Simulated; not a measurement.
All-electron atom: Og8+ in [Rn] 5f14 6d9 7s1 (not the ground configuration). Calculated with a radial shooting solver on a logarithmic mesh with Libxc functionals: scalar-relativistic Kohn-Sham, PBEsol, spin-polarised, spherical densities, finite nucleus; open shells are filled with parallel spins first (spin-orbit coupling, left out, can overturn this in heavy ions); Fermi nuclear charge, rms radius 6.14 fm (estimated from 0.836 A^(1/3) + 0.57 fm).

Normalised radial functions P(r) = r R(r), r in bohr:

```
   r/bohr * 6d up (the largest magnitude, 1.08, reaches the edge; | marks zero)
0.0004969                             *
0.0005739                             *
0.0006681                             *
0.0007715                             *
0.0008982                             *
 0.001037                             *
 0.001208                             *
 0.001395                             *
 0.001624                             *
  0.00189                             *
 0.002183                             *
 0.002541                             *
 0.002935                             *
 0.003417                             *
 0.003946                             *
 0.004593                             *
 0.005305                             *
 0.006176                             *
  0.00719                             *
 0.008303                             *
 0.009666                             *
  0.01116                             |*
    0.013                             |*
  0.01501                             |*
  0.01747                             |*
  0.02018                             | *
  0.02349                             |  *
  0.02735                             |  *
  0.03158                             |   *
  0.03677                             |    *
  0.04246                             |     *
  0.04943                             |      *
  0.05709                             |       *
  0.06646                             |       *
  0.07676                             |      *
  0.08936                             |    *
    0.104                             |*
   0.1201                           * |
   0.1399                       *     |
   0.1615                    *        |
    0.188                   *         |
   0.2172                    *        |
   0.2528                         *   |
    0.292                             | *
   0.3399                             |        *
   0.3957                             |             *
    0.457                             |             *
    0.532                             |         *
   0.6144                             | *
   0.7153                    *        |
    0.826           *                 |
   0.9616    *                        |
    1.111  *                          |
    1.293    *                        |
    1.505        *                    |
    1.738              *              |
    2.024                    *        |
    2.337                        *    |
    2.721                           * |
    3.142                            *|
    3.658                             *
    4.224                             *
    4.918                             *
```

6d up: eigenvalue -131.53 eV, 3 radial nodes at r = 0.110, 0.277, 0.632 bohr, <r> = 1.23 bohr, 90 % of the charge inside 1.76 bohr.

Time and hardware: the calculation behind this took 0.42 s (wall time) on one thread (processor not recorded).
